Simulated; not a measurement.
The numbers are results of B3LYP-D3(BJ)/def2-TZVP run with an electronic-structure code, not measurements. In this run the bonds changed from the drawn structure C1=[SiH][SiH]=[SiH]1. No frequencies were computed at this level; a stability line speaks of the orbitals, not of the geometry.

Input:
```yaml
crystal:
  periodic: [false, false, false]
  atoms:
    - { symbol: C, position_ang: [0.582455, -0.868149, 0.10079] }
    - { symbol: Si, position_ang: [1.189857, 0.825569, -0.117291] }
    - { symbol: Si, position_ang: [-0.900084, 1.39598, -1.039662] }
    - { symbol: Si, position_ang: [-1.200254, -0.789784, -0.217506] }
    - { symbol: H, position_ang: [1.138454, -1.714424, 0.481361] }
    - { symbol: H, position_ang: [2.563655, 1.004644, 0.4134] }
    - { symbol: H, position_ang: [-1.467818, 2.162714, 0.153585] }
    - { symbol: H, position_ang: [-1.906267, -2.016547, 0.225324] }
basis:
  gaussian: { orbitals: def2-tzvp }
hamiltonian:
  xc: b3lyp
  dispersion: d3bj
relax:
  max_steps: 150
```

Output:

```
Functional definition: B3LYP
1139 factors; their error is unknown
mean field evaluation 1: about -24721.2020 eV, gradient 7.1e1 eV
mean field evaluation 2: about -24668.5123 eV, gradient 1.2e2 eV
mean field evaluation 4: about -24733.5587 eV, gradient 9.6e0 eV
mean field evaluation 8: about -24733.9363 eV, gradient 2.7e-1 eV
mean field evaluation 16: about -24734.0093 eV, gradient 2.9e-4 eV
mean field -24734.00926508 eV, -908.9580751779 hartree, gradient 5.1e-5 eV, S^2 0.000000; 0 other end points of the search recorded, 0 dependent functions left out
reference -24734.00953032 eV, -908.9580849256 hartree; 26, 26 occupied and 140, 140 virtual orbitals, 1139 factors
relax step   1: F+E_penalty+E_count = -24734.54978804 eV  Δ(F+E_penalty+E_count) = +0.000e0 eV  max|allowed force component| = 2.091e0 eV/Å  Δτ_max = 0.0000 Å  (31 SCF iters, accepted)
these checks for a lower state are left out or cut short: starts, cluster_reference, orbital_swaps, neighbouring_geometries, increment
1139 factors; their error is unknown
mean field -24734.69590247 eV, -908.9833086366 hartree, gradient 1.8e-5 eV, S^2 0.000000; 0 other end points of the search recorded, 0 dependent functions left out
reference -24734.69616816 eV, -908.9833184005 hartree; 26, 26 occupied and 140, 140 virtual orbitals, 1139 factors
relax step   2: F+E_penalty+E_count = -24735.18040931 eV  Δ(F+E_penalty+E_count) = -6.306e-1 eV  max|allowed force component| = 9.812e-1 eV/Å  Δτ_max = 0.1943 Å  (37 SCF iters, accepted)
these checks for a lower state are left out or cut short: starts, cluster_reference, orbital_swaps, neighbouring_geometries, increment
1139 factors; their error is unknown
mean field evaluation 32: about -24734.7712 eV, gradient 2.4e-3 eV
mean field -24734.77122840 eV, -908.9860768137 hartree, gradient 1.4e-5 eV, S^2 0.000000; 0 other end points of the search recorded, 0 dependent functions left out
reference -24734.77149506 eV, -908.9860866131 hartree; 26, 26 occupied and 140, 140 virtual orbitals, 1139 factors
relax step   3: F+E_penalty+E_count = -24735.25210030 eV  Δ(F+E_penalty+E_count) = -7.169e-2 eV  max|allowed force component| = 5.552e-1 eV/Å  Δτ_max = 0.1902 Å  (33 SCF iters, accepted)
these checks for a lower state are left out or cut short: starts, cluster_reference, orbital_swaps, neighbouring_geometries, increment
1139 factors; their error is unknown
mean field -24734.80408926 eV, -908.9872844279 hartree, gradient 1.5e-5 eV, S^2 0.000000; 0 other end points of the search recorded, 0 dependent functions left out
reference -24734.80435250 eV, -908.9872941019 hartree; 26, 26 occupied and 140, 140 virtual orbitals, 1139 factors
relax step   4: F+E_penalty+E_count = -24735.28491178 eV  Δ(F+E_penalty+E_count) = -3.281e-2 eV  max|allowed force component| = 6.717e-1 eV/Å  Δτ_max = 0.1258 Å  (32 SCF iters, accepted)
these checks for a lower state are left out or cut short: starts, cluster_reference, orbital_swaps, neighbouring_geometries, increment
1139 factors; their error is unknown
mean field -24734.85557655 eV, -908.9891765508 hartree, gradient 1.5e-5 eV, S^2 0.000000; 0 other end points of the search recorded, 0 dependent functions left out
reference -24734.85583838 eV, -908.9891861730 hartree; 26, 26 occupied and 140, 140 virtual orbitals, 1139 factors
relax step   5: F+E_penalty+E_count = -24735.33767589 eV  Δ(F+E_penalty+E_count) = -5.276e-2 eV  max|allowed force component| = 7.119e-1 eV/Å  Δτ_max = 0.1087 Å  (33 SCF iters, accepted)
these checks for a lower state are left out or cut short: starts, cluster_reference, orbital_swaps, neighbouring_geometries, increment
1139 factors; their error is unknown
mean field -24734.88035446 eV, -908.9900871224 hartree, gradient 1.4e-5 eV, S^2 0.000000; 0 other end points of the search recorded, 0 dependent functions left out
reference -24734.88061843 eV, -908.9900968229 hartree; 26, 26 occupied and 140, 140 virtual orbitals, 1139 factors
relax step   6: F+E_penalty+E_count = -24735.36220903 eV  Δ(F+E_penalty+E_count) = -2.453e-2 eV  max|allowed force component| = 3.205e-1 eV/Å  Δτ_max = 0.1549 Å  (32 SCF iters, accepted)
these checks for a lower state are left out or cut short: starts, cluster_reference, orbital_swaps, neighbouring_geometries, increment
1139 factors; their error is unknown
mean field -24734.86873790 eV, -908.9896602215 hartree, gradient 1.0e-5 eV, S^2 0.000000; 0 other end points of the search recorded, 0 dependent functions left out
reference -24734.86900302 eV, -908.9896699645 hartree; 26, 26 occupied and 140, 140 virtual orbitals, 1139 factors
relax step   7: F+E_penalty+E_count = -24735.35075337 eV  Δ(F+E_penalty+E_count) = +1.146e-2 eV  max|allowed force component| = 2.896e-1 eV/Å  Δτ_max = 0.1245 Å  (33 SCF iters, rejected (line search))
these checks for a lower state are left out or cut short: starts, cluster_reference, orbital_swaps, neighbouring_geometries, increment
1139 factors; their error is unknown
mean field evaluation 64: about -24734.8163 eV, gradient 1.8e-2 eV
mean field -24734.88809678 eV, -908.9903716473 hartree, gradient 2.1e-5 eV, S^2 0.000000; 0 other end points of the search recorded, 0 dependent functions left out
reference -24734.88836069 eV, -908.9903813459 hartree; 26, 26 occupied and 140, 140 virtual orbitals, 1139 factors
relax step   8: F+E_penalty+E_count = -24735.36900266 eV  Δ(F+E_penalty+E_count) = -6.794e-3 eV  max|allowed force component| = 1.113e-1 eV/Å  Δτ_max = 0.0606 Å  (33 SCF iters, accepted)
these checks for a lower state are left out or cut short: starts, cluster_reference, orbital_swaps, neighbouring_geometries, increment
1139 factors; their error is unknown
mean field -24734.88890208 eV, -908.9904012414 hartree, gradient 1.7e-5 eV, S^2 0.000000; 0 other end points of the search recorded, 0 dependent functions left out
reference -24734.88916606 eV, -908.9904109428 hartree; 26, 26 occupied and 140, 140 virtual orbitals, 1139 factors
relax step   9: F+E_penalty+E_count = -24735.36974275 eV  Δ(F+E_penalty+E_count) = -7.401e-4 eV  max|allowed force component| = 3.537e-2 eV/Å  Δτ_max = 0.0247 Å  (32 SCF iters, accepted)
these checks for a lower state are left out or cut short: starts, cluster_reference, orbital_swaps, neighbouring_geometries, increment
1139 factors; their error is unknown
mean field -24734.88900316 eV, -908.9904049561 hartree, gradient 1.8e-5 eV, S^2 0.000000; 0 other end points of the search recorded, 0 dependent functions left out
reference -24734.88926705 eV, -908.9904146540 hartree; 26, 26 occupied and 140, 140 virtual orbitals, 1139 factors
relax step  10: F+E_penalty+E_count = -24735.36985228 eV  Δ(F+E_penalty+E_count) = -1.095e-4 eV  max|allowed force component| = 1.530e-2 eV/Å  Δτ_max = 0.0080 Å  (33 SCF iters, accepted)
these checks for a lower state are left out or cut short: starts, cluster_reference, orbital_swaps, neighbouring_geometries, increment
1139 factors; their error is unknown
mean field -24734.88902530 eV, -908.9904057699 hartree, gradient 1.7e-5 eV, S^2 0.000000; 0 other end points of the search recorded, 0 dependent functions left out
reference -24734.88928917 eV, -908.9904154667 hartree; 26, 26 occupied and 140, 140 virtual orbitals, 1139 factors
relax step  11: F+E_penalty+E_count = -24735.36987096 eV  Δ(F+E_penalty+E_count) = -1.868e-5 eV  max|allowed force component| = 3.053e-3 eV/Å  Δτ_max = 0.0017 Å  (24 SCF iters, accepted)
1139 factors; their error is unknown
mean field evaluation 96: about -24734.7924 eV, gradient 2.8e0 eV
mean field -24734.88902530 eV, -908.9904057699 hartree, gradient 1.6e-5 eV, S^2 0.000000; 1 other end points of the search recorded, 0 dependent functions left out
reference -24734.88928917 eV, -908.9904154667 hartree; 26, 26 occupied and 140, 140 virtual orbitals, 1139 factors
Total energy: -24735.37013482 eV, -909.0080862186 hartree
Atom 0 at     0.753830    -1.114219    -0.018407 Å, force    -0.001246     0.001821    -0.000025 eV/Å
Atom 1 at     1.041349     0.633350    -0.059799 Å, force     0.000501    -0.003053     0.000769 eV/Å
Atom 2 at    -0.905022     1.410484    -1.148678 Å, force    -0.000098     0.000136     0.000144 eV/Å
Atom 3 at    -0.970087    -0.726098    -0.144319 Å, force     0.002610    -0.001637     0.000864 eV/Å
Atom 4 at     1.335255    -1.989821     0.228049 Å, force    -0.001237     0.001899    -0.000970 eV/Å
Atom 5 at     2.214428     1.220492     0.649101 Å, force    -0.000529     0.000784    -0.000253 eV/Å
Atom 6 at    -1.479213     2.187293     0.021643 Å, force     0.000515    -0.000745    -0.000273 eV/Å
Atom 7 at    -1.990541    -1.621479     0.472413 Å, force    -0.000516     0.000795    -0.000256 eV/Å
Dipole moment:     0.171090    -0.267857     0.236635 e Å
```

Cost: roughly 70 core-seconds.
